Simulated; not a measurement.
Energy profile

The step: CH₅GaO₂ ([CH3][O][GaH][OH]) → CH₄O ([CH3][OH]) + GaHO ([O][GaH]) (still joined by a long Ga–O bond); bonds formed: O2–H5; bonds broken: O4–H5; bonds weakened to dative contacts: Ga1–O2 (atoms numbered as in the saddle structure below).

```
9
angstrom
Ga -0.7600 -1.0907 1.2909
O -0.5146 0.1851 -0.2964
C 0.6561 0.5171 -1.0186
O -0.9403 0.4248 2.0380
H -0.6690 0.7419 0.6334
H -0.6602 -2.5907 1.0112
H 0.5027 1.4543 -1.5589
H 1.5214 0.6299 -0.3562
H 0.8638 -0.2717 -1.7436
```

Electronic energies by CCSD(T) at an estimated basis limit (MP2 extrapolated from triple and quadruple zeta, plus CCSD(T) − MP2 in triple zeta), on PBE0-D4/def2-TZVP structures; CH5GaO2, singlet; no counterpoise correction. Basis: def2-TZVPP and def2-QZVPP; cores frozen in the correlated methods. Filled d shells of the heavier atoms are correlated. The def2 sets are not built for correlating such inner shells, so the correlated values are less sure here. Extrapolation: Hartree–Fock as exp(−7.88 √X), correlation as X^−2.97.

Q: Give the profile in eV, counted from the start structure. (Judge from chemistry; the value comes from the calculation.)

A: By the calculation:
```tsv
point	eV
start structure	0.000
saddle	2.018
end structure	1.912
separated: GaHO (linked as [O][GaH]; Ga1, O4, H6; singlet) + CH4O (linked as [CH3][OH]; O2, C3, H5, H7, H8, H9; singlet)	2.602
```

No T1 diagnostic of these runs exceeds 0.028. The T1 diagnostic is large here, which may signal multireference character or strong orbital relaxation, so CCSD(T) is less sure.

For scale, one of the runs: CCSD(T)/def2-TZVPP, 211 basis functions (an equivalent command: `dft run in.yaml --threads 4`). Time: 29 s of wall clock on 4 CPU threads; the host was shared. Peak host memory: 3.4 GiB.
